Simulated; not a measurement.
```yaml
crystal:
  periodic: [false, false, false]
  atoms:
    - {symbol: C, position_ang: [1.609825, -1.677783, -3.567503]}
    - {symbol: C, position_ang: [-0.710016, -1.446951, -1.141716]}
    - {symbol: C, position_ang: [-0.597062, -4.124551, 0.888446]}
    - {symbol: Al, position_ang: [-0.473528, 2.292051, 1.030194]}
    - {symbol: N, position_ang: [-0.996958, 2.369483, 4.896663]}
    - {symbol: N, position_ang: [0.273090, 5.639077, -0.833086]}
    - {symbol: H, position_ang: [3.842501, -1.690681, -2.662628]}
    - {symbol: H, position_ang: [1.357393, -3.716066, -4.836119]}
    - {symbol: H, position_ang: [1.489505, 0.150937, -5.126901]}
    - {symbol: H, position_ang: [-2.877969, -1.443685, -2.218193]}
    - {symbol: H, position_ang: [-2.345184, -4.086273, 2.542160]}
    - {symbol: H, position_ang: [-0.833094, -6.182410, -0.351083]}
    - {symbol: H, position_ang: [1.499133, -4.255717, 2.068370]}
    - {symbol: H, position_ang: [-0.941745, 4.164657, 6.191512]}
    - {symbol: H, position_ang: [-1.381835, 0.567244, 6.124317]}
    - {symbol: H, position_ang: [0.410630, 7.644309, 0.095944]}
    - {symbol: H, position_ang: [0.633295, 5.795481, -3.012154]}
basis:
  gaussian: {orbitals: "6-31++G**"}
hamiltonian: {xc: {name: r2SCAN0}}
scf: {lower_state_search: light}
output: {forces: true}
```

```sh
$ dft run in.yaml --threads 4 --pin off --events-out ev --progress --plain --max-ram 11315MiB
```

Output, abridged:

```
Functional definition: r2SCAN0
1633 factors; integrals over basis functions are off by at most 6.0e-4 eV
mean field evaluation 1: about -12742.0863 eV, gradient 1.2e2 eV
mean field evaluation 2: about -11719.0347 eV, gradient 2.4e2 eV
mean field evaluation 4: about -11550.7858 eV, gradient 2.4e2 eV
mean field evaluation 8: about -12786.8627 eV, gradient 1.7e1 eV
mean field evaluation 16: about -12788.6649 eV, gradient 8.9e-3 eV
mean field -12788.66493821 eV, -469.9747680110 hartree, gradient 3.6e-6 eV, S^2 0.000000; 10 other end points of the search recorded, 0 dependent functions left out
reference -12788.66499731 eV, -469.9747701828 hartree; 28, 28 occupied and 156, 156 virtual orbitals, 1633 factors
Total energy: -12788.66499731 eV, -469.9747701828 hartree
Atom 0 at     1.609825    -1.677783    -3.567503 Å, force     1.131876    -0.066252    -1.237320 eV/Å
Atom 1 at    -0.710016    -1.446951    -1.141716 Å, force    -1.638486    -0.647073    -1.169594 eV/Å
Atom 2 at    -0.597062    -4.124551     0.888446 Å, force    -0.000679    -1.313563     1.032759 eV/Å
Atom 3 at    -0.473528     2.292051     1.030194 Å, force     0.059327     0.284482     0.179690 eV/Å
Atom 4 at    -0.996958     2.369483     4.896663 Å, force    -0.370211    -0.010225     2.645126 eV/Å
Atom 5 at     0.273090     5.639077    -0.833086 Å, force     0.497993     2.270097    -1.318628 eV/Å
Atom 6 at     3.842501    -1.690681    -2.662628 Å, force    -2.035849     0.020382    -0.821370 eV/Å
Atom 7 at     1.357393    -3.716066    -4.836119 Å, force     0.232044     1.851797     1.146441 eV/Å
Atom 8 at     1.489505     0.150937    -5.126901 Å, force     0.128988    -1.691506     1.432276 eV/Å
Atom 9 at    -2.877969    -1.443685    -2.218193 Å, force     2.240664    -0.023909     1.101759 eV/Å
Atom 10 at    -2.345184    -4.086273     2.542160 Å, force     1.621406    -0.048561    -1.512936 eV/Å
Atom 11 at    -0.833094    -6.182410    -0.351083 Å, force     0.212572     1.865830     1.130551 eV/Å
Atom 12 at     1.499133    -4.255717     2.068370 Å, force    -1.912265     0.127203    -1.069954 eV/Å
Atom 13 at    -0.941745     4.164657     6.191512 Å, force    -0.102655    -2.532049    -1.576793 eV/Å
Atom 14 at    -1.381835     0.567244     6.124317 Å, force     0.521529     2.538888    -1.482596 eV/Å
Atom 15 at     0.410630     7.644309     0.095944 Å, force    -0.138101    -2.614813    -1.430107 eV/Å
Atom 16 at     0.633295     5.795481    -3.012154 Å, force    -0.448154    -0.010727     2.950697 eV/Å
Dipole moment:    -0.367689     0.920972     0.349865 e Å
```

What is wrong with this run?

The geometry is stretched to more than twice its size. The run converged. The result belongs to that input, not to the molecule as meant.
